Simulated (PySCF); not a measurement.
B3LYP has the VWN-RPA correlation part, as in Gaussian. 

These are B3LYP-D3(BJ)/def2-TZVP run with PySCF values and carry that method's errors.

```python
import json, numpy as np
from pyscf import gto, dft
from fastk import lowrank_exchange
atoms = """
O     -0.802002     0.174160     0.387273
S      0.665578     0.611782    -0.287702
H     -1.273497    -0.363735    -0.261234
H      1.409920    -0.422206     0.161663
"""
def scf(charge, spin, dm0=None):
    mol = gto.M(atom=atoms, basis='def2-tzvp', ecp={}, charge=charge, spin=spin, verbose=4, max_memory=5040)
    mf = dft.KS(mol, xc='b3lyp').density_fit(auxbasis="def2-universal-jkfit")
    mf.disp = 'd3bj'
    mf.grids.level = 3
    mf.conv_tol = 1e-8
    mf.max_cycle = 60
    mf.kernel(dm0)
    if not mf.converged:
        mf = mf.newton().run(mf.mo_coeff, mf.mo_occ).undo_soscf()
    return mf
mf = scf(0, 0)
lowrank_exchange(mf)  # same exchange matrices as the stock routine, built faster for response steps
e, occ = np.ravel(mf.mo_energy), np.ravel(mf.mo_occ)
ev = 27.211386245988
occupied, empty = np.sort(e[occ > 0]) * ev, np.sort(e[occ == 0]) * ev
print("highest occupied levels (eV):", np.round(occupied[-6:], 3))
print("lowest empty levels (eV):", np.round(empty[:6], 3))
res = dict(converged=bool(mf.converged), energy=mf.e_tot, dispersion=float(mf.get_dispersion()) if mf.do_disp() else 0.0, nlc=bool(mf.do_nlc()), nao=mf.mol.nao, cycles=mf.cycles,
           occupied=occupied[-8:].tolist(), empty=empty[:8].tolist(), dipole=mf.dip_moment().tolist(), s2=float(mf.spin_square()[0]),
           mulliken=mf.mulliken_pop(verbose=3)[1].tolist(), meta_lowdin=mf.mulliken_meta(verbose=3)[1].tolist())
mf.grids = dft.gen_grid.Grids(mf.mol).set(level=1).build()  # coarser grid for the response steps
for singlet, n in ((True, 6), (False, 3)):
    td = mf.TDA(); td.singlet = singlet; td.nstates = n; td.conv_tol = 1e-4; td.kernel(); td.analyze(verbose=3)
    res["singlets" if singlet else "triplets"] = dict(e=(td.e * ev).tolist(), converged=np.ravel(td.converged).tolist(), f=td.oscillator_strength().tolist() if singlet else None)
json.dump(res, open("result.json", "w"))
```

Output (fastk is a local helper that only speeds up exchange builds; the second block of atomic charges is the meta-Löwdin one):

```
nuclear repulsion = 57.0587847683336
number of shells = 32
number of NR pGTOs = 125
number of NR cGTOs = 80
basis = def2-tzvp
ecp = {}

******** <class 'pyscf.df.df_jk.DFRKS'> ********
method = DFRKS
initial guess = minao
damping factor = 0
level_shift factor = 0
DIIS = <class 'pyscf.scf.diis.CDIIS'>
diis_start_cycle = 1
diis_space = 8
diis_damp = 0
SCF conv_tol = 1e-08
SCF conv_tol_grad = None
SCF max_cycles = 60
direct_scf = False
XC library pyscf.dft.libxc version 7.1.2
    S. Lehtola, C. Steigemann, M. J. T. Oliveira, and M. A. L. Marques,  SoftwareX 7, 1–5 (2018)
XC functionals = b3lyp
    P. J. Stephens, F. J. Devlin, C. F. Chabalowski, and M. J. Frisch,  J. Phys. Chem. 98, 11623 (1994)
radial grids:
    Treutler-Ahlrichs [JCP 102, 346 (1995); DOI:10.1063/1.469408] (M4) radial grids

becke partition: Becke, JCP 88, 2547 (1988); DOI:10.1063/1.454033
grids dens level: 3
symmetrized grids: False
small_rho_cutoff = 0
Initial guess from minao.
tot grids = 52584
******** <class 'pyscf.df.df.DF'> ********
auxbasis = def2-universal-jkfit
Calc dispersion correction with DFTD3.
Parameters: xc=b3lyp, version=d3bj, atm=False
init E= -474.753510867063
  HOMO = -0.270460648890335  LUMO = -0.101398825885646  gap/eV = 4.60041
cycle= 1 E= -474.587831889862  delta_E= 0.166  |g|= 0.618  |ddm|= 1.52
  HOMO = -0.190962711815699  LUMO = -0.00831399680905293  gap/eV = 4.97012
cycle= 2 E= -474.413072759185  delta_E= 0.175  |g|= 1.14  |ddm|= 0.943
  HOMO = -0.243175998584981  LUMO = -0.0378323210857729  gap/eV = 5.58769
cycle= 3 E= -474.653830945574  delta_E= -0.241  |g|= 0.0887  |ddm|= 0.654
  HOMO = -0.25548800573744  LUMO = -0.0418078735641174  gap/eV = 5.81453
cycle= 4 E= -474.655654226052  delta_E= -0.00182  |g|= 0.0253  |ddm|= 0.0912
  HOMO = -0.25165878515611  LUMO = -0.0387386409078303  gap/eV = 5.79385
cycle= 5 E= -474.655800489596  delta_E= -0.000146  |g|= 0.00472  |ddm|= 0.0257
  HOMO = -0.252189832291386  LUMO = -0.0391331692668189  gap/eV = 5.79757
cycle= 6 E= -474.655804215694  delta_E= -3.73e-06  |g|= 0.00115  |ddm|= 0.00422
  HOMO = -0.252059732517452  LUMO = -0.0390703466413029  gap/eV = 5.79574
cycle= 7 E= -474.655804549813  delta_E= -3.34e-07  |g|= 0.000197  |ddm|= 0.00111
  HOMO = -0.252070908889429  LUMO = -0.0390814346611492  gap/eV = 5.79574
cycle= 8 E= -474.65580456025  delta_E= -1.04e-08  |g|= 4.05e-05  |ddm|= 0.000198
  HOMO = -0.25207354665033  LUMO = -0.0390821618744184  gap/eV = 5.79579
cycle= 9 E= -474.655804560677  delta_E= -4.26e-10  |g|= 1.1e-05  |ddm|= 3.8e-05
  HOMO = -0.252074345096013  LUMO = -0.0390824688374778  gap/eV = 5.79580
Extra cycle  E= -474.655804560662  delta_E= 1.47e-11  |g|= 1.57e-05  |ddm|= 1.97e-05
converged SCF energy = -474.655804560662
highest occupied levels (eV): [-19.61  -14.31  -12.073 -10.965  -8.595  -6.859]
lowest empty levels (eV): [-1.063  0.62   1.33   5.513  7.228  7.408]
Calc dispersion correction with DFTD3.
Parameters: xc=b3lyp, version=d3bj, atm=False
Dipole moment(X, Y, Z, Debye):  0.02654, -1.45076, -0.97687
 ** Mulliken atomic charges  **
charge of    0O =     -0.44467
charge of    1S =     -0.00708
charge of    2H =      0.32339
charge of    3H =      0.12836
 ** Mulliken atomic charges  **
charge of    0O =     -0.61726
charge of    1S =      0.19282
charge of    2H =      0.34962
charge of    3H =      0.07482
tot grids = 16440

******** <class 'pyscf.tdscf.rks.TDA'> for <class 'pyscf.df.df_jk.DFRKS'> ********
nstates = 6 singlet
deg_eia_thresh = 1.000e-03
wfnsym = None
conv_tol = 0.0001
eigh lindep = 1e-12
eigh level_shift = 0
eigh max_cycle = 100

Excitation energies (eV)
[4.41945142 6.12865605 6.34086866 6.99235096 8.19075864 8.54946511]

** Singlet excitation energies and oscillator strengths **
Excited State   1:      4.41945 eV    280.54 nm  f=0.0015
Excited State   2:      6.12866 eV    202.30 nm  f=0.0124
Excited State   3:      6.34087 eV    195.53 nm  f=0.0058
Excited State   4:      6.99235 eV    177.31 nm  f=0.0092
Excited State   5:      8.19076 eV    151.37 nm  f=0.0587
Excited State   6:      8.54947 eV    145.02 nm  f=0.0272

******** <class 'pyscf.tdscf.rks.TDA'> for <class 'pyscf.df.df_jk.DFRKS'> ********
nstates = 3 triplet
deg_eia_thresh = 1.000e-03
wfnsym = None
conv_tol = 0.0001
eigh lindep = 1e-12
eigh level_shift = 0
eigh max_cycle = 100

Excitation energies (eV)
[3.53638396 5.25378232 5.54451136]

** Triplet excitation energies and oscillator strengths **
Excited State   1:      3.53638 eV    350.60 nm  f=0.0000
Excited State   2:      5.25378 eV    235.99 nm  f=0.0000
Excited State   3:      5.54451 eV    223.62 nm  f=0.0000
```

Cost: about 9 core-seconds (a rough figure).
